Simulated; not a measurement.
`BCCO` + `CS[SiH2]O` → `BO[SiH2]SC` + ethanol  (ligand exchange at a B–C bond)

Computed with an electronic-structure code on PBE0-D4/def2-TZVP structures; ΔE is electronic, products minus reactants. CCSD(T)/CBS is the MP2 limit (def2-TZVPP, def2-QZVPP) plus CCSD(T) − MP2 in def2-TZVPP, frozen cores. Functionals use def2-TZVPP. One conformer a species, not always the lowest.

(1) Is it downhill or uphill in electronic energy at CCSD(T)/CBS, and by how much? (Estimate.)

(2) What do these levels give: PBE0-D4, PBE0, MP2/def2-TZVPP, CCSD(T)/def2-TZVPP, HF/def2-QZVPP, MP2/def2-QZVPP? (An estimate is asked.)

Largest T1 diagnostic among the species: 0.012.

Answers

(1) The calculation gave: Downhill: ΔE = -134.6 kJ/mol.

(2) The program gave: PBE0-D4 -130.4, PBE0 -129.0, MP2/def2-TZVPP -136.6, CCSD(T)/def2-TZVPP -136.7, HF/def2-QZVPP -143.0, MP2/def2-QZVPP -135.6 kJ/mol.

In def2-TZVPP, CCSD(T) changes the Hartree–Fock value by +5.3 kJ/mol (the triples alone add −0.4 kJ/mol) and MP2 changes it by +5.5 kJ/mol.

Wall-clock times of runs on species here: CCSD(T)/def2-TZVPP single point (4 runs), 30 s to 5.4 min each. They ran on 2 to 4 threads of various Arm Neoverse and Intel Xeon processors (where recorded). Some shared hosts; development build.
